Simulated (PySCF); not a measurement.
One of the candidates below gave these computed data.

All candidates are C5H6O2S.

- Polarisability: 85.7 au [wB97X-D/def2-SVPD]
- UV, first state: lowest singlet excitation: 3.74 eV (332 nm, f = 0.002) [TDDFT wB97X-D/def2-SVPD]
- Triplet: lowest triplet excitation (Tamm–Dancoff): 3.42 eV [TDA wB97X-D/def2-SVPD]
- Rotational structure: rotational constants A, B, C: 3.566, 0.974, 0.857 GHz [GFN2-xTB]
- NMR, other nuclei: isotropic shieldings of nuclei other than C and H, by class: -338 (1 O), -20 (1 O), 506 (1 S) ppm [GIAO PBE0/pcSseg-1]
- Dipole: 2.65 D [wB97X-D/def2-SVPD]
- 13C NMR: chemical shifts (computed TMS as zero) by class: 202.6 (1 C), 190.8 (1 C), 50.4 (1 C), 29.4 (1 C), 21.1 (1 C) ppm [GIAO PBE0/pcSseg-1]

Electronic properties: PySCF, gas phase, density fitting. Levels stand in brackets. Isolated species at its GFN2-xTB geometry (one conformer only). NMR values are class means; diastereotopic atoms form classes of their own.

**Question.** Which candidate is it?
A. `C=C(C(=O)O)C(C)=S`
B. `CC(=S)[C@H]1CC(=O)O1`
C. `CC1=CC=CS1(=O)=O`
D. `CC(=O)CSC=C=O`

**Answer.** D. It is `CC(=O)CSC=C=O`. Numbering: `[CH3:1][C:2](=[O:3])[CH2:4][S:5][CH:6]=[C:7]=[O:8]`. Its formula, C5H6O2S, gives 3 degrees of unsaturation: 0 rings and 3 π bonds in the structure found. 5 carbons fall into 5 classes; from least to most shielded: ketone carbonyl carbon [C2] (202.6 ppm), central carbon of a ketene [C7] (190.8 ppm), sp3 carbon bound to sulfur [C4] (50.4 ppm), methyl carbon next to a carbonyl [C1] (29.4 ppm), outer carbon of cumulated double bonds [C6] (21.1 ppm). The other shieldings belong to: -338 ppm, ketone oxygen [O3]; -20 ppm, oxygen bonded to C [O8]; 506 ppm, sulfide sulfur [S5]. The optimised geometry has point group C1 and is an asymmetric top.

The others, at the same levels:
- `CC(=S)[C@H]1CC(=O)O1` fails: its computed 13C shifts are 276.3 (1 C), 170.2 (1 C), 80.3 (1 C), 53.4 (1 C), 42.4 (1 C) ppm, rotational constant A is 4.379 GHz (against 3.566 GHz) and smallest rotational constant is 0.906 GHz (against 0.857 GHz).
- `C=C(C(=O)O)C(C)=S` fails: its computed lowest singlet excitation is 2.18 eV (569 nm, f = 0.000) (against 3.74 eV), lowest triplet excitation (Tamm–Dancoff) is 1.78 eV (against 3.42 eV) and static isotropic polarisability is 88.3 au (against 85.7 au).
- `CC1=CC=CS1(=O)=O` fails: its computed 13C shifts are 155.9 (1 C), 141.4 (1 C), 135.0 (1 C), 124.4 (1 C), 12.0 (1 C) ppm, rotational constant A is 2.346 GHz (against 3.566 GHz) and smallest rotational constant is 1.461 GHz (against 0.857 GHz).

Each candidate is one conformer, not necessarily the lowest. The conformers computed, where there is a choice (atom-mapped SMILES and torsion angles):
- `[CH3:1][C:2](=[O:3])[CH2:4][S:5][CH:6]=[C:7]=[O:8]`: C1–C2–C4–S5 85°, C2–C4–S5–C6 64°, C4–S5–C6–C7 98°
- `[CH3:1][C:2](=[S:3])[C@H:4]1[CH2:5][C:6](=[O:7])[O:8]1`: C1–C2–C4–C5 -90°
- `[CH2:1]=[C:2]([C:3](=[O:4])[OH:5])[C:6]([CH3:7])=[S:8]`: C1–C2–C3–O4 -159°, C1–C2–C6–C7 -154°, H–O5–C3–C2 -178°

Time and hardware: 6 timed runs behind this (inputs of 14 atoms) needed 23 to 84 s of wall time each (median 39 s), on one thread (processor not recorded). Of these: PBE0/pcSseg-1 NMR shielding (3 runs), 23 to 43 s each; TDDFT wB97X-D/def2-SVPD (2 runs), 54 to 84 s each. This isn't a like-for-like benchmark.
